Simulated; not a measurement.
Results of a calculation; reference values are marked as such.
Am51+, configuration [Kr] 4d8. Level of theory: scalar-relativistic Kohn-Sham, PBE, spin-unpolarised, spherical densities, point nucleus (a radial shooting solver on a logarithmic mesh with Libxc functionals).

Normalised radial functions P(r) = r R(r), r in bohr:

r             2p       3s
0.001745  0.1074   0.8572
0.002501  0.1888   1.0070
0.003556  0.3254   1.1239
0.005097  0.5596   1.1612
0.007306  0.9402   1.0364
0.01047   1.5217   0.6559
0.01489   2.3064  -0.0187
0.02134   3.2474  -0.9290
0.03059   4.0462  -1.6803
0.04349   4.2349  -1.6089
0.06234   3.4695  -0.2172
0.08936   2.0027   1.9236
0.1281    0.7061   3.0391
0.1821    0.1304   2.2138
0.261     0.0088   0.7591
0.3741    0.0002   0.1019
0.532     0.0000   0.0042
0.7625    0.0000   0.0000

2p: eigenvalue -22063 eV, 0 radial nodes, <r> = 0.0513 bohr, 90 % of the charge inside 0.0840 bohr. 3s: eigenvalue -8572.4 eV, 2 radial nodes at r = 0.0148, 0.0648 bohr, <r> = 0.140 bohr, 90 % of the charge inside 0.205 bohr.

Timing: the calculation behind this took 0.16 s (wall time) on one thread (processor not recorded).
